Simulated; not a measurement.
Reactions of AlH4OP (`[AlH2][O]P`).

Computed with an electronic-structure code on PBE0-D4/def2-TZVP structures; ΔE is electronic, products minus reactants. CCSD(T)/CBS adds triple-zeta CCSD(T) − MP2 to the extrapolated MP2 energy (def2 sets, frozen cores). This one scheme is used for every species. DFT in def2-TZVPP. def2 core potentials past Kr. For Ge, Sb outer-core shells are correlated without core-valence functions, which leaves a few kJ/mol of doubt a bond. Scalar relativity is left out up to krypton. One conformer a species, not always the lowest.

```
                                                                 reaction  r2SCAN-D4 (eV)  PBE-D4 (eV)
`[AlH2][O]P` + `C[SiH2][GeH2][CH3]` → `C[SiH2][GeH2][PH2]` + `C[O][AlH2]`            0.43         0.34
                `[AlH2][O]P` + `C1C[SiH2]1` → `P[SiH]1CC1` + `[OH][AlH2]`           -0.45        -0.53
                     `[AlH2][O]P` + `N[SiH3]` → `[SiH3]NP` + `[OH][AlH2]`            0.07         0.02
                         `[AlH2][O]P` + `N=CF` → `F/C=N/P` + `[OH][AlH2]`            0.17         0.12
                `[AlH2][O]P` + `[OH][SbH2]` → `P[O][SbH2]` + `[OH][AlH2]`            0.01        -0.01
                   `[AlH2][O]P` + `C[SiH2]O` → `C[SiH2]OP` + `[OH][AlH2]`            0.01         0.00
                             `[AlH2][O]P` + `NCS` → `NCSP` + `[OH][AlH2]`           -0.48        -0.56
```

(1) Give the CCSD(T)/CBS values in the same order. (Best estimate.)

Largest T1 diagnostic: 0.015, for `P[O][SbH2]`.

Answers

(1) The calculation gave: 0.52, -0.41, 0.05, 0.19, -0.02, 0.00, -0.40 eV.

Wall-clock times of runs on species here (5 to 14 atoms): PBE-D4/def2-TZVPP single point (17 runs), 0.65 to 11 s each on 2 to 4 threads, plus one NVIDIA H100 GPU for one of the runs; PBE0-D4/def2-TZVP vibrational analysis (14 runs), 15 s to 3.8 min each on 2 to 4 threads. They ran on various AMD EPYC, Arm Neoverse and Intel Xeon processors (where recorded). Some hosts and some GPUs were shared with other jobs. The program was a development build.
